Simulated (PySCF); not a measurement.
Compound: Tc(GeMe3)(CO)5, C8H9GeO5Tc (singlet state).
SMILES: `[CH3][Ge]([CH3])([CH3])[Tc](<-[C-]#[O+])(<-[C-]#[O+])(<-[C-]#[O+])(<-[C-]#[O+])<-[C-]#[O+]`

Method: TDDFT B3LYP/def2-SVPD, vertical, gas phase, core orbitals frozen in the response, def2 core potentials past Kr (PySCF). Isolated species at its PBE0-D3(BJ)/def2-SVP geometry, gas phase. Spin–orbit coupling is left out.

Lowest singlets, with some entries withheld (?). The highest level found (5.33 eV, f 0.0000 so far) is left out, since the window may have cut off a degenerate partner. Orbitals of the list HOMO-3 to LUMO+2 that lie within 0.01 eV of each other are written together with a slash and their weights summed (≥ marks a lower bound); for degenerate orbitals outside that list single weights are arbitrary.

```json
{"state": "S1", "E (eV)": "?", "f": "?", "main configurations (H = HOMO, L = LUMO)": "?"}
{"state": "S2", "E (eV)": "?", "f": "?", "main configurations (H = HOMO, L = LUMO)": "?"}
{"state": "S3", "E (eV)": "4.43", "f": "0.0001", "main configurations (H = HOMO, L = LUMO)": "H→L+3 (80%), H→L+2 (13%)"}
{"state": "S4", "E (eV)": "?", "f": "?", "main configurations (H = HOMO, L = LUMO)": "?"}
{"state": "S5", "E (eV)": "4.49", "f": "0.0000", "main configurations (H = HOMO, L = LUMO)": "H-2→L/L+1 (≥48%), H-1→L/L+1 (≥29%)"}
{"state": "S6", "E (eV)": "4.59", "f": "0.0001", "main configurations (H = HOMO, L = LUMO)": "H-1→L/L+1 (≥47%), H-2→L/L+1 (≥31%)"}
{"state": "S7", "E (eV)": "4.62", "f": "0.0005", "main configurations (H = HOMO, L = LUMO)": "H-2→L/L+1 (≥47%), H-1→L/L+1 (≥42%)"}
{"state": "S8", "E (eV)": "4.70", "f": "0.114", "main configurations (H = HOMO, L = LUMO)": "H→L+2 (76%), H→L+3 (12%)"}
{"state": "S9", "E (eV)": "4.88", "f": "0.0004", "main configurations (H = HOMO, L = LUMO)": "H-3→L/L+1 (≥34%), H-1→L+2 (32%), H→L+5 (13%)"}
{"state": "S10", "E (eV)": "4.89", "f": "0.0029", "main configurations (H = HOMO, L = LUMO)": "H-3→L/L+1 (≥32%), H→L+4 (20%), H-2→L+3 (15%)"}
{"state": "S11", "E (eV)": "4.95", "f": "0.0015", "main configurations (H = HOMO, L = LUMO)": "H-2→L+2 (55%), H→L+4 (20%), H-1→L+2 (14%)"}
{"state": "S12", "E (eV)": "4.96", "f": "0.0012", "main configurations (H = HOMO, L = LUMO)": "H-1→L+3 (42%), H→L+5 (25%), H-1→L+2 (16%)"}
{"state": "S13", "E (eV)": "5.00", "f": "0.0008", "main configurations (H = HOMO, L = LUMO)": "H→L+4 (42%), H-1→L+3 (19%), H-2→L+3 (17%)"}
{"state": "S14", "E (eV)": "5.00", "f": "0.0005", "main configurations (H = HOMO, L = LUMO)": "H→L+5 (41%), H-2→L+3 (24%), H-1→L+3 (18%)"}
```

(1) Supply the missing values.

(2) Where do the lowest triplets lie (Tamm–Dancoff)?

(3) What is the mean static polarisability from the same response equations?

(4) How far apart are S11 and S13, in eV and cm⁻¹?

Results:

(1) 
- S1: E = 3.85 eV; f = 0.0005; H→L/L+1 (99%)
- S2: E = 3.85 eV; f = 0.0005; H→L/L+1 (99%)
- S4: E = 4.44 eV; f = 0.0000; H-1→L/L+1 (≥48%), H-2→L/L+1 (≥44%)

(2) T1 3.76 eV, H→L/L+1 (99%); T2 3.77 eV, H→L/L+1 (99%); T3 3.86 eV, H→L+2 (88%), H→L+3 (9%). E(S1) − E(T1) = +0.08 eV.

(3) 183.8 au (27.24 Å³), with principal values 174.9, 175.3 and 201.1 au.

(4) 4.998 − 4.952 = 0.046 eV, or about 380 cm⁻¹.

Timing: a run of the TDDFT B3LYP/def2-SVPD calculation behind this (24 atoms in its input) took 3.6 min of wall time on 2 threads of Intel Xeon 6975P-C, with a peak memory of 3.4 GiB. The host was shared, so the time is rough.
